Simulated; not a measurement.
## Energy profile

The step: SiH₂OF₂ ([OH][SiH]([F])[F]) + CH₄ → CH₄F₂Si ([CH3][SiH]([F])[F]) + H₂O; bonds formed: Si1–C7, O2–H6; bonds broken: Si1–O2, H6–C7 (atoms numbered as in the saddle structure below).

```
11
angstrom
Si 0.1446 0.4788 -0.8243
O 0.6336 1.2684 0.7641
F -0.4603 -0.5504 -1.9242
F -0.9637 1.6193 -1.0528
H 1.4914 0.6141 -1.3967
H 0.1475 0.0979 0.9277
C -0.2132 -1.1167 0.5401
H 0.0949 2.0289 1.0054
H -1.2440 -1.3464 0.2782
H 0.4698 -1.8175 0.0602
H -0.1007 -1.2764 1.6225
```

Electronic energies by CCSD(T) at an estimated basis limit (MP2 extrapolated from triple and quadruple zeta, plus CCSD(T) − MP2 in triple zeta), on PBE0-D4/def2-TZVP structures; CH$_{6}$F$_{2}$OSi, closed shell; no counterpoise correction. Program: an electronic-structure code. Basis: def2-TZVPP and def2-QZVPP. Cores are frozen in the correlated methods. Extrapolation: Hartree–Fock as exp(−7.88 √X), correlation as X^−2.97.

(1) Give the profile in kcal/mol, counted from the separated reactants. (To be estimated.)

The T1 diagnostic stays at or below 0.012.

Answers

(1) By the calculation:
```
                                                                                                                                   point  kcal/mol
 separated: SiH$_{2}$OF$_{2}$ (linked as [OH][SiH]([F])[F]; Si1, O2, F3, F4, H5, H8; singlet) + CH$_{4}$ (H6, C7, H9, H10, H11; singlet)      0.00
                                                                                                                         start structure     -1.06
                                                                                                                                  saddle     69.70
                                                                                                                           end structure     22.97
separated: CH$_{4}$F$_{2}$Si (linked as [CH3][SiH]([F])[F]; Si1, F3, F4, H5, C7, H9, H10, H11; singlet) + H$_{2}$O (O2, H6, H8; singlet)     27.09
```

For scale, one of the runs: CCSD(T)/def2-TZVPP, 250 basis functions, launched by `dft run in.yaml --threads 8 --pin off --events-out ev --progress --plain --max-ram 19148MiB`. Hardware: 8 CPU threads of an Intel Xeon 6975P-C, shared host. Wall time 22 s; peak host memory 6 GiB.
